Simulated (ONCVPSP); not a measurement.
Cutoff test, Ce (Z = 58), ONCV

```json
{
  "Element": "Ce",
  "Generator": "ONCVPSP 4.0.1",
  "Type": "optimised norm-conserving Vanderbilt (ONCV)",
  "Functional": "PBE",
  "Relativity": "fully relativistic",
  "Frozen core": "[Kr]",
  "Valence charge": "22",
  "Reference configuration": "4d10 4f1 5s2 5p6 5d1 6s2",
  "Partial waves": "5s+6s: rc 2.60 bohr, ncon 5, nbas 9, qcut 5.9 1/bohr, 2 projectors; 5p: rc 1.85 bohr, ncon 4, nbas 8, qcut 4.9 1/bohr, 1 projector; 4d+5d: rc 1.10 bohr, ncon 4, nbas 8, qcut 12.7 1/bohr, 2 projectors; 4f: rc 1.60 bohr, ncon 3, nbas 8, qcut 12.9 1/bohr, 2 projectors, debl 1.6 Ha",
  "Local potential": "polynomial inside 1.10 bohr (lpopt 5, dvloc0 1 Ha)",
  "Core correction": "Teter function, fcfact 5.5, rcfact 1.6"
}
```

Open shells are filled in proportion to 2j + 1.

Q: For each optimised wave give the share of its norm inside rc, the residual kinetic energy above qcut (Ha) and the cutoffs (Ha) for errors of 10, 1, 0.1 and 0.01 mHa per electron.

A:

| wave | norm inside rc | residual KE | 10 mHa | 1 mHa | 0.1 mHa | 0.01 mHa |
| --- | --- | --- | --- | --- | --- | --- |
| 5s | 0.971 | 2.1e-07 | 8.4 | 11.1 | 13.2 | 15.0 |
| 6s | 0.090 | 1.4e-07 | 6.3 | 9.8 | 12.5 | 14.4 |
| 5p j=3/2 | 0.592 | 1.1e-03 | 8.1 | 12.3 | 51.4 | 62.0 |
| 5p j=1/2 | 0.647 | 1.3e-03 | 7.5 | 12.5 | 52.8 | 63.2 |
| 4d j=5/2 | 0.890 | 2.5e-05 | 56.6 | 67.0 | 75.5 | 122.6 |
| 5d j=5/2 | 0.029 | 5.7e-06 | 44.8 | 58.7 | 69.7 | 78.6 |
| 4d j=3/2 | 0.897 | 2.9e-05 | 57.3 | 67.6 | 76.1 | 131.3 |
| 5d j=3/2 | 0.031 | 7.4e-06 | 46.1 | 59.8 | 70.7 | 79.8 |
| 4f j=7/2 | 0.827 | 4.4e-07 | 50.6 | 59.1 | 66.4 | 72.0 |
| f projector 2 j=7/2 | 0.074 | 2.6e-08 | 46.9 | 57.0 | 65.1 | 71.5 |
| 4f j=5/2 | 0.832 | 3.4e-07 | 50.9 | 59.5 | 66.8 | 72.4 |
| f projector 2 j=5/2 | 0.074 | 2.8e-08 | 47.1 | 57.1 | 65.2 | 71.7 |

The occupied waves need 68 Ha and 76 Ha for 1 and 0.1 mHa. Note: ghosts flagged at negative energy: s at -160.6 eV, p3/2 at -36.4 eV; no localised positive-energy state flagged. A true bound ghost makes a file unfit for plane-wave use. 3 of 4 tests not solved or not reliable.

The ONCVPSP run behind this needed 8.8 s on one thread (processor not recorded).
